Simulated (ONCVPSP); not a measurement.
Pseudopotential generation for fermium (Fm): ONCV, LDA (Perdew-Zunger), scalar-relativistic.

The input file (ONCVPSP 4.0.1):

```
# ATOM AND REFERENCE CONFIGURATION
# atsym  z   nc   nv     iexc    psfile
  Fm 100.00   14    4        3      upf
#
#   n    l    f
    1    0    2.00
    2    0    2.00
    2    1    6.00
    3    0    2.00
    3    1    6.00
    3    2   10.00
    4    0    2.00
    4    1    6.00
    4    2   10.00
    4    3   14.00
    5    0    2.00
    5    1    6.00
    5    2   10.00
    5    3   11.00
    6    0    2.00
    6    1    6.00
    6    2    1.50
    7    0    1.50
#
# PSEUDOPOTENTIAL AND OPTIMIZATION
# lmax
    2
#
#   l,   rc,      ep,       ncon, nbas, qcut
    0    2.40    0.00    3    7    6.40
    1    1.55    0.00    5    8    6.10
    2    3.90    0.00    4    8    4.70
#
# LOCAL POTENTIAL
# lloc, lpopt,  rc(5),   dvloc0
    4    3    1.35    6.00
#
# VANDERBILT-KLEINMAN-BYLANDER PROJECTORs
# l, nproj, debl
    0    2    0.40
    1    2    0.40
    2    1    2.90
#
# MODEL CORE CHARGE
# icmod, fcfact, rcfact
    2    0.45    0.75
#
# LOG DERIVATIVE ANALYSIS
# epsh1, epsh2, depsh
   -4.00    5.00    0.02
#
# OUTPUT GRID
# rlmax, drl
    6.00    0.01
#
# TEST CONFIGURATIONS
# ncnf
    4
# nvcnf
#   n    l    f
    4
    6    0    2.00
    6    1    6.00
    6    2    1.00
    7    0    2.00
#
    4
    6    0    2.00
    6    1    6.00
    6    2    1.00
    7    0    1.00
#
    4
    6    0    2.00
    6    1    6.00
    6    2    1.00
    7    0    0.00
#
    4
    6    0    2.00
    6    1    6.00
    6    2    0.00
    7    0    2.00
#
```

Command:

```bash
oncvpsp.x < Fm.dat > Fm.out
```

Output (shortened: citation, most of the input echo, consistency checks and plot data are left out):

```
ONCVPSP  (Optimized Norm-Conservinng Vanderbilt PSeudopotential)
scalar-relativistic version 4.0.1

#   n    l    f        energy (Ha)
    1    0    2.00    -5.2512943E+03
    2    0    2.00    -1.0148437E+03
    2    1    6.00    -8.1379911E+02
    3    0    2.00    -2.6294914E+02
    3    1    6.00    -2.0827965E+02
    3    2   10.00    -1.6728144E+02
    4    0    2.00    -7.0211137E+01
    4    1    6.00    -5.2443604E+01
    4    2   10.00    -3.6836790E+01
    4    3   14.00    -2.1041252E+01
    5    0    2.00    -1.6286274E+01
    5    1    6.00    -1.0570128E+01
    5    2   10.00    -5.2128572E+00
    5    3   11.00    -3.4969860E-01
    6    0    2.00    -2.3603714E+00
    6    1    6.00    -1.0317041E+00
    6    2    1.50    -6.1009525E-02
    7    0    1.50    -1.8326150E-01

Reference configufation results
  iterations    29
  all-electron total energy (Ha)   -3.47165854D+04

Begin loop to  construct optimized pseudo wave functions
and semi-local pseudopoentials for all angular momenta

Calculating optimized projector #   1

 for l=   0

    Fraction of norm inside rc  0.990538
    Optimizing pswf for qcut=   6.40 a_B^-1,  ecut=  20.46 Ha
    Residual kinetic energy error=  2.16D-08 Ha

    Energy error per electron        Cutoff
         Ha          eV             Ha
         0.01000     0.27211        7.65
         0.00100     0.02721       11.45
         0.00010     0.00272       14.15
         0.00001     0.00027       16.18

Calculating optimized projector #   2

 for l=   0

    Fraction of norm inside rc  0.149097
    Optimizing pswf for qcut=   6.40 a_B^-1,  ecut=  20.46 Ha
    Residual kinetic energy error=  2.11D-08 Ha

    Energy error per electron        Cutoff
         Ha          eV             Ha
         0.01000     0.27211        3.86
         0.00100     0.02721       10.56
         0.00010     0.00272       13.63
         0.00001     0.00027       15.93

WARNING wellstate: negative energy specified for n= 7 l=  1
WARNING scattering state with energy  0.25000000
WARNING will be used for the first projector

   Wellstate for l =  1  n =  7
     eigenvalue =   0.2500
     asymptotic potential =   0.7500
     half-point radius =  4.4174

Calculating optimized projector #   1

 for l=   1

    Fraction of norm inside rc  0.523351
    Optimizing pswf for qcut=   6.10 a_B^-1,  ecut=  18.58 Ha
    Residual kinetic energy error=  1.93D-03 Ha

    Energy error per electron        Cutoff
         Ha          eV             Ha
         0.01000     0.27211       15.02
         0.00100     0.02721       20.82
         0.00010     0.00272       58.13
         0.00001     0.00027       72.54

Calculating optimized projector #   2

 for l=   1

    Fraction of norm inside rc  0.083264
    Optimizing pswf for qcut=   6.10 a_B^-1,  ecut=  18.58 Ha
    Residual kinetic energy error=  8.61D-04 Ha

    Energy error per electron        Cutoff
         Ha          eV             Ha
         0.01000     0.27211       11.66
         0.00100     0.02721       18.15
         0.00010     0.00272       86.88
         0.00001     0.00027      106.53

Calculating optimized projector #   1

 for l=   2

    Fraction of norm inside rc  0.726129
    Optimizing pswf for qcut=   4.70 a_B^-1,  ecut=  11.06 Ha
    Residual kinetic energy error=  1.19D-09 Ha

    Energy error per electron        Cutoff
         Ha          eV             Ha
         0.01000     0.27211        4.11
         0.00100     0.02721        5.70
         0.00010     0.00272        6.99
         0.00001     0.00027        8.13

Construct Vanderbilt / Kleinmman-Bylander projectors

B matrix Hermiticity error, ll=   0
   1   2    2.7548E-04

  Orthonormal projector coefficients  4.2060E+00  1.1295E+00

B matrix Hermiticity error, ll=   1
   1   2    1.6276E-04

  Orthonormal projector coefficients  1.2950E+01  2.7792E+00

Model core correction analysis
  based on d2Exc/dn_idn_j

d2excae - all-electron derivatives

   -1.963113D-02   -1.580481D-02   -3.914199D-03   -1.504483D-03
   -1.580537D-02   -1.784671D-02   -7.953586D-03   -3.910042D-03
   -3.914189D-03   -7.953094D-03   -1.548256D-02   -1.711953D-02
   -1.504454D-03   -3.909633D-03   -1.711609D-02   -2.220407D-02

d2excps - pseudofunction derivatives with no core correction

   -5.465840D-02   -2.831523D-02   -5.773829D-03   -4.181945D-03
   -2.831801D-02   -2.949191D-02   -1.070687D-02   -5.015316D-03
   -5.774515D-03   -1.070718D-02   -1.753298D-02   -1.854368D-02
   -4.183445D-03   -5.014877D-03   -1.853985D-02   -2.365278D-02

rms 2nd derivative error    1.038276E-02

amplitude prefactor, scale prefactor
    2.8915    1.4812

d2excps - pseudofunction derivatives with core correction

   -3.050727D-02   -1.896264D-02   -4.250410D-03   -2.428464D-03
   -1.896319D-02   -2.141945D-02   -8.684128D-03   -4.296064D-03
   -4.250402D-03   -8.683615D-03   -1.657229D-02   -1.813672D-02
   -2.428480D-03   -4.295540D-03   -1.813287D-02   -2.329237D-02

rms 2nd derivative error    3.149781E-03

Pseudoatom total energy  -39.059787

Diagnostic tests using Vanderbilt-Kleinman-Bylander pseudopotentials
  1 or more projectors used as specified by nproj input data

   l    rcore       rmatch      e in        delta e   norm test  slope test

   0   2.4030004   2.4759607  -2.3603714   0.0000010   1.0002123   1.0001933
   0   2.4030004   2.4759607  -0.1832615   0.0000017   1.0000285   1.0000075

   1   1.5527490   1.5998938  -1.0317041  -0.0000089   1.0001320   1.0001635
   1   1.5527490   1.5998938   0.2500000   0.0000053   1.0003520   1.0003520

   2   3.9011287   4.0195754  -0.0610095  -0.0000001   0.9999999   1.0000013

 Testing for bound ghosts
   n   l    E NL Schr. Eq   E Basis Diag.   E Cutoff

   1   0       -2.360370       -2.360233     33.26
   2   0       -0.183260       -0.174340     33.26

   2   1       -1.031713       -1.030911    125.18

   3   2       -0.061010       -0.060635     16.97

 Testing for highly-localized positive-energy ghosts
       l    <radius>/rc     E Basis Diag.   E Cutoff

Test configuration 0

   n   l     f        eae           eps        diff
   1   0  2.0000-5251.29429522
   2   0  2.0000-1014.84374656
   2   1  6.0000 -813.79910672
   3   0  2.0000 -262.94914237
   3   1  6.0000 -208.27965338
   3   2 10.0000 -167.28144227
   4   0  2.0000  -70.21113660
   4   1  6.0000  -52.44360420
   4   2 10.0000  -36.83679027
   4   3 14.0000  -21.04125206
   5   0  2.0000  -16.28627449
   5   1  6.0000  -10.57012763
   5   2 10.0000   -5.21285724
   5   3 11.0000   -0.34969860
   6   0  2.0000   -2.36037138   -2.36037039    9.96D-07
   6   1  6.0000   -1.03170410   -1.03171304   -8.94D-06
   6   2  1.5000   -0.06100952   -0.06100958   -5.42D-08
   7   0  1.5000   -0.18326150   -0.18325982    1.68D-06

    Total energies and differences
      AE_ref= -3.47165854D+04  AE_tst= -3.47165854D+04  dif=  0.00D+00
      PS_ref= -3.90597871D+01  PS_tst= -3.90597871D+01  dif=  1.42D-14
      PSP excitation error= -1.42D-14

Test configuration 1

   n   l     f        eae           eps        diff
   1   0  2.0000-5251.30422699
   2   0  2.0000-1014.85451331
   2   1  6.0000 -813.80988013
   3   0  2.0000 -262.95968929
   3   1  6.0000 -208.29019516
   3   2 10.0000 -167.29206396
   4   0  2.0000  -70.22167220
   4   1  6.0000  -52.45415325
   4   2 10.0000  -36.84736258
   4   3 14.0000  -21.05179464
   5   0  2.0000  -16.29701923
   5   1  6.0000  -10.58098317
   5   2 10.0000   -5.22395412
   5   3 11.0000   -0.36101819
   6   0  2.0000   -2.37233190   -2.37188835    4.44D-04
   6   1  6.0000   -1.04255312   -1.04302476   -4.72D-04
   6   2  1.0000   -0.06556108   -0.06573190   -1.71D-04
   7   0  2.0000   -0.18604828   -0.18612674   -7.85D-05

    Total energies and differences
      AE_ref= -3.47165854D+04  AE_tst= -3.47166460D+04  dif= -6.06D-02
      PS_ref= -3.90597871D+01  PS_tst= -3.91204669D+01  dif= -6.07D-02
      PSP excitation error=  5.88D-05

Test configuration 2

   n   l     f        eae           eps        diff
   1   0  2.0000-5251.55527106
   2   0  2.0000-1015.10448788
   2   1  6.0000 -814.05984991
   3   0  2.0000 -263.20932231
   3   1  6.0000 -208.53982609
   3   2 10.0000 -167.54165957
   4   0  2.0000  -70.47140457
   4   1  6.0000  -52.70389315
   4   2 10.0000  -37.09708585
   4   3 14.0000  -21.30148129
   5   0  2.0000  -16.54669952
   5   1  6.0000  -10.83070488
   5   2 10.0000   -5.47371965
   5   3 11.0000   -0.61062612
   6   0  2.0000   -2.62242209   -2.62752148   -5.10D-03
   6   1  6.0000   -1.29188780   -1.29525280   -3.37D-03
   6   2  1.0000   -0.28972625   -0.29028380   -5.58D-04
   7   0  1.0000   -0.39688044   -0.39695738   -7.69D-05

    Total energies and differences
      AE_ref= -3.47165854D+04  AE_tst= -3.47163572D+04  dif=  2.28D-01
      PS_ref= -3.90597871D+01  PS_tst= -3.88314706D+01  dif=  2.28D-01
      PSP excitation error= -1.95D-04

Test configuration 3

psatom: WARNING lschvkbb convergence error n,l,iter=   3   2   5
ea(ii),et,emin,emax -7.267577E-02 -7.994335E-02 -7.994335E-02 -7.994335E-02
run_config: WARNING for fully non-local PS atom, stg. 1
 WARNING no output for configuration 4

Test configuration 4

   n   l     f        eae           eps        diff
   1   0  2.0000-5251.60026632
   2   0  2.0000-1015.15163620
   2   1  6.0000 -814.10701819
   3   0  2.0000 -263.25562751
   3   1  6.0000 -208.58611104
   3   2 10.0000 -167.58818294
   4   0  2.0000  -70.51761974
   4   1  6.0000  -52.75013614
   4   2 10.0000  -37.14338756
   4   3 14.0000  -21.34768485
   5   0  2.0000  -16.59333393
   5   1  6.0000  -10.87761421
   5   2 10.0000   -5.52124928
   5   3 11.0000   -0.65839056
   6   0  2.0000   -2.67180768   -2.67731678   -5.51D-03
   6   1  6.0000   -1.33750893   -1.34316914   -5.66D-03
   7   0  2.0000   -0.41717258   -0.41789098   -7.18D-04

    Total energies and differences
      AE_ref= -3.47165854D+04  AE_tst= -3.47164602D+04  dif=  1.25D-01
      PS_ref= -3.90597871D+01  PS_tst= -3.89339320D+01  dif=  1.26D-01
      PSP excitation error= -7.07D-04
```

The run took about 3.4 s on one core of a shared server CPU.
